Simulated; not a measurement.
An input meant for Li9F9 (started as a model of: (LiF)9 cage of four- and six-membered rings) (charge 0, triplet; with a point charge).

```yaml
crystal:
  periodic: [false, false, false]
  atoms:
    - {symbol: Li, position_ang: [0.003304, 2.476306, 0.208784]}
    - {symbol: F, position_ang: [-1.613439, 1.801427, -0.223851]}
    - {symbol: Li, position_ang: [-1.535672, 1.053605, 1.452502]}
    - {symbol: F, position_ang: [0.001089, 1.876432, 1.926722]}
    - {symbol: Li, position_ang: [1.536311, 1.049303, 1.454981]}
    - {symbol: D, position_ang: [1.618854, 1.796871, -0.221238]}
    - {symbol: Li, position_ang: [1.538168, 0.731198, -1.636648]}
    - {symbol: F, position_ang: [0.003118, 0.729850, -2.588933]}
    - {symbol: Li, position_ang: [-1.533458, 0.735468, -1.639093]}
    - {symbol: F, position_ang: [-1.616870, -1.089788, -1.448167]}
    - {symbol: Li, position_ang: [0.000338, -1.057787, -2.248490]}
    - {symbol: F, position_ang: [1.616190, -1.094285, -1.445541]}
    - {symbol: Li, position_ang: [-1.538824, -1.782477, 0.182678]}
    - {symbol: F, position_ang: [-1.619034, -0.704826, 1.668268]}
    - {symbol: F, position_ang: [1.614328, -0.709367, 1.670896]}
    - {symbol: Li, position_ang: [1.533455, -1.786819, 0.185142]}
    - {symbol: F, position_ang: [-0.004207, -2.606479, 0.661780]}
    - {symbol: Li, position_ang: [-0.003652, -1.418642, 2.040218]}
basis:
  gaussian: {orbitals: def2-SVP, nuclear_model: gaussian, point_charges: [{charge: 1.00, position_ang: [6.361, -0.624, -0.819]}]}
magnetization: {spin_polarized: true, initial_magnetization: 2}
hamiltonian: {xc: {name: B97M-V}}
output: {forces: true}
```

```sh
$ dft run in.yaml --threads 4 --pin off --events-out ev --progress --plain --max-ram 6963MiB
```

Shortened log:

```
Error: YAML parse error: error: line 9 column 16: `D` is not an element symbol (H … Og, case-exact)
 7 |     - {symbol: F, position_ang: [0.001089, 1.876432, 1.926722]}
 8 |     - {symbol: Li, position_ang: [1.536311, 1.049303, 1.454981]}
 9 |     - {symbol: D, position_ang: [1.618854, 1.796871, -0.221238]}
10 |     - {symbol: Li, position_ang: [1.538168, 0.731198, -1.636648]}
11 |     - {symbol: F, position_ang: [0.003118, 0.729850, -2.588933]}
```

In this input an element symbol is wrong. The input was rejected before any iteration.

The run behind this (18 atoms in its input) lasted 0.05 s of wall time on 4 threads of Arm Neoverse V1. The host was shared with other jobs. The program was a development build.
